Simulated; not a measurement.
Reactions of `CCC(=O)O`.

Gas-phase electronic energies from the program, PBE0-D4/def2-TZVP geometries. CBS: MP2 limit from def2 TZ/QZ plus the TZ coupled-cluster correction, frozen cores. This one scheme is used for every species. Open shells (•) are unrestricted, without spin–orbit coupling. Each species was taken in one conformer, which may not be the lowest.

Order these by ΔE at CCSD(T)/CBS, lowest first. (Best estimate.)
A. `CCC(=O)O` → `OCC1CO1`
B. `CCC(=O)O` → `COC1CO1`
C. `CCC(=O)O` + `CCO` → `CCOC(=O)CC` + H₂O
D. `CCC(=O)O` + H₂ → `CC(=O)O` + CH₄
E. `CCC(=O)O` + `CN[SiH]([SiH3])Cl` → `CN(C)[SiH]([SiH3])Cl` + `CC(=O)O`
F. `CCC(=O)O` → `C=C(O)CO`
G. `CCC(=O)O` → `[CH2]C(=O)O`• + `[CH3]`•
H. `CCC(=O)O` + `OCF` → `CCOCF` + `O=CO`

D (-0.69 eV), C (-0.18 eV), E (+0.28 eV), H (+0.63 eV), F (+1.41 eV), A (+2.15 eV), B (+2.43 eV), G (+4.06 eV).

Largest T1 diagnostic: 0.019, for `[CH2]C(=O)O`•.

Wall-clock times of runs on species here: PBE0-D4/def2-TZVP vibrational analysis (14 runs), 0.15 s to 9.1 min each. They ran on 2 to 8 threads of various AMD EPYC and Arm Neoverse processors (where recorded). Some shared hosts; development build.
